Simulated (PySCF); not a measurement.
**Computed properties of C₂H₆STe, SMILES CS[Te]C**

Te(Me)(SMe) (C2H6STe), SMILES S(C)[Te]C. Geometry: B3LYP-D3(BJ)/def2-SVP. The def2 effective core potentials stand for the cores of Te; spin–orbit coupling is left out. The values are those of a single conformer. All values are computed for the isolated molecule unless a solvent is named; none is compared with measurement here.

**Structure.** All 24 harmonic modes at B3LYP-D3(BJ)/def2-SVP (PySCF) are real, so it is a minimum. With heavy atoms numbered as in [Te:1]([CH3:2])[S:6][CH3:7], the shortest bond between them is S6–C7 at 1.833 Å and the longest Te1–S6 at 2.428 Å.

**Vibrations.** The strongest infrared lines (harmonic, unscaled, degenerate partners summed) lie at 3036 cm⁻¹ (21 km/mol, H 98 %), 1231 cm⁻¹ (12 km/mol, H 85 %, C 15 %), 820 cm⁻¹ (12 km/mol, H 84 %, C 15 %). The softest mode is at 74 cm⁻¹ and the zero-point energy is 46.9 kcal/mol.

**Electronic structure.** PBE0/def2-TZVP (PySCF) places the frontier levels at -6.15 and -1.43 eV, a gap of 4.72 eV, and gives a dipole moment of 1.89 D and a mean polarisability of 85.0 bohr³. PBE/def2-TZVP (PySCF) at the same geometry gives -5.11 and -2.25 eV, so its gap is 1.86 eV narrower. An orbital gap is neither the optical nor the fundamental gap.

**Excitations.** TDA-B3LYP/def2-SVPD (PySCF) has S1 at 3.17 eV (391 nm, f = 0.002, weak); the most intense of the 10 singlets computed lies at 5.37 eV (f = 0.07). T1 (TDA) is at 2.56 eV, 0.61 eV under S1. TDA-PBE/def2-SVPD (PySCF) puts S1 at 3.07 eV. With TDA-B3LYP no vertical singlet excitation falls in the visible range (under 3.1 eV); with TDA-PBE S1 lies just inside it.
